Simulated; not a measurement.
Two isomers of CH6BClOSi: A = `CB[SiH](O)Cl`, B = `CB(Cl)O[SiH3]`.

Computed with an electronic-structure code on PBE0-D4/def2-TZVP structures; ΔE is electronic, products minus reactants. CCSD(T)/CBS adds triple-zeta CCSD(T) − MP2 to the extrapolated MP2 energy (def2 sets, frozen cores). Functionals use def2-TZVPP. B3LYP here is the variant with VWN-RPA as its local correlation; programs differ in this. One conformer a species, not always the lowest.

Problem. Which isomer does CCSD(T)/CBS put lower? Give the gap. (Best estimate.)

Solution. Computed: B, by 154.9 kJ/mol.

Problem. Give E(B) − E(A) in kJ/mol with ωB97M-V, MP2/def2-TZVPP, PBE0-D4, CCSD/def2-TZVPP, B3LYP-D4, B3LYP, PBE-D4. (An estimate is asked.)

Solution. Computed: ωB97M-V -158.2, MP2/def2-TZVPP -163.5, PBE0-D4 -148.3, CCSD/def2-TZVPP -160.0, B3LYP-D4 -156.8, B3LYP -156.5, PBE-D4 -144.6. None reverses the order clearly.

Largest T1 diagnostic: 0.012.

In def2-TZVPP, CCSD(T) changes the Hartree–Fock value by +6.9 kJ/mol (the triples alone add −0.4 kJ/mol) and MP2 changes it by +3.8 kJ/mol. From PBE to PBE0 (25 % exact exchange), in def2-TZVPP and without D4, E(B) − E(A) moves by −3.8 kJ/mol.

Wall times of runs on species here (11 atoms): PBE-D4/def2-TZVPP single point (2 runs), 2.8 to 2.9 s each; CCSD(T)/def2-TZVPP single point (2 runs), 2.9 to 3 min each. They ran on 4 threads of Arm Neoverse V1 (where recorded). Some hosts were shared, so the times are rough. The program was a development build.
